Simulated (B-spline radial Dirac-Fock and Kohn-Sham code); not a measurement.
## Scattering functions of Pd³⁺

System: the Pd³⁺ ion, configuration [Kr] 4d7, inside a Watson sphere of charge -3 and radius 2.7 Å (a model of the Madelung potential; inside it an electron's potential energy is raised by 16.0 eV).

Method: configuration-average Dirac-Fock orbitals. Computed with a radial finite-basis atomic code. f₀ is the Fourier transform of the spherical electron density, S the Waller-Hartree incoherent function, and s = sin θ/λ. The electron scattering factor follows from the Mott-Bethe formula f_e = 0.023934 Å⁻¹·(Z − f₀)/s².

| s (Å⁻¹) | f₀ | S | f_e (Å) |
| --- | --- | --- | --- |
| 0 | 43.000 | 0.000 | – |
| 0.07 | 42.082 | 0.949 | 19.137 |
| 0.09 | 41.509 | 1.514 | 13.271 |
| 0.11 | 40.819 | 2.168 | 10.248 |
| 0.13 | 40.029 | 2.883 | 8.456 |
| 0.16 | 38.693 | 4.021 | 6.831 |
| 0.19 | 37.229 | 5.180 | 5.815 |
| 0.23 | 35.174 | 6.690 | 4.898 |
| 0.27 | 33.105 | 8.122 | 4.234 |
| 0.33 | 30.157 | 10.125 | 3.482 |
| 0.4 | 27.141 | 12.298 | 2.821 |
| 0.48 | 24.337 | 14.612 | 2.250 |
| 0.58 | 21.672 | 17.227 | 1.731 |
| 0.69 | 19.476 | 19.674 | 1.333 |
| 0.84 | 17.106 | 22.324 | 0.980 |
| 1.01 | 14.751 | 24.675 | 0.733 |
| 1.22 | 12.111 | 27.070 | 0.545 |
| 1.47 | 9.539 | 29.454 | 0.404 |
| 1.77 | 7.447 | 31.769 | 0.295 |
| 2.13 | 6.047 | 33.911 | 0.211 |
| 2.57 | 5.128 | 35.847 | 0.148 |
| 3.1 | 4.318 | 37.535 | 0.104 |
| 3.73 | 3.430 | 38.946 | 0.073 |

f₀ starts at the number of electrons, 43, and has fallen to half at s ≈ 0.59 Å⁻¹. The sum of ⟨r²⟩ over the electrons is 26.11 bohr². For an ion f_e diverges as s goes to zero, because of the net charge.
